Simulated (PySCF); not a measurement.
Isomers of C2H7ClSi and their computed core-level spectra.

Method: PySCF, delta-SCF UKS SCAN, pcX-2 on the ionised atom, pcseg-1 elsewhere, spin-free X2C. Geometries: PBE0-D3(BJ)/def2-SVP; isolated species, one conformer each.

Line lists (1s up to Mg, 2p3/2 beyond; areas count atoms within a level, one atom standing for each set equivalent by bonding):
1. C 1s: 290.59 (area 1), 291.07 (area 1) eV; Si 2p3/2: 107.58 eV; Cl 2p3/2: 205.80 eV
2. C 1s: 290.78 (area 1), 292.45 (area 1) eV; Si 2p3/2: 107.00 eV; Cl 2p3/2: 205.73 eV
3. C 1s: 290.49 eV; Si 2p3/2: 107.36 eV; Cl 2p3/2: 205.58 eV

Structures:
A. `ClCC[SiH3]`
B. `CC[SiH2]Cl`
C. `Cl[SiH](C)C`

Question: Match each list to its structure.

Answer: 
- 1 = B: another candidate has the same counts of sites, so positions decide. C 1s: 290.59 sp3 carbon bound to silicon, 291.07 methyl carbon; Si 2p3/2: 107.58 chlorine-bound silicon; Cl 2p3/2: 205.80 silicon-bound chlorine.
- 2 = A: another candidate has the same counts of sites, so positions decide. C 1s: 290.78 sp3 carbon bound to silicon, 292.45 sp3 C–Cl carbon; Si 2p3/2: 107.00 SiH3 silicon; Cl 2p3/2: 205.73 alkyl chlorine.
- 3 = C: no other candidate has these counts of sites. C 1s: 290.49 Si-methyl carbon (×2); Si 2p3/2: 107.36 chlorine-bound silicon; Cl 2p3/2: 205.58 silicon-bound chlorine.

The 2p values aren't plain energy differences: one relaxed spin-free 2p hole is combined with a matrix within the shell (ground-state 2p orbital-energy differences and spin–orbit coupling). 2p3/2, the mean of its two sublevels, lies a third of the splitting below the shell's mean and 2p1/2 two thirds above it; the statistical areas are 2:1.

Time and hardware: 3 timed runs behind this (inputs of 11 atoms) took 31 to 34 s of wall time each, on one thread of Intel Xeon Platinum 8375C (where recorded). Some hosts were shared with other jobs, which can slow a run.
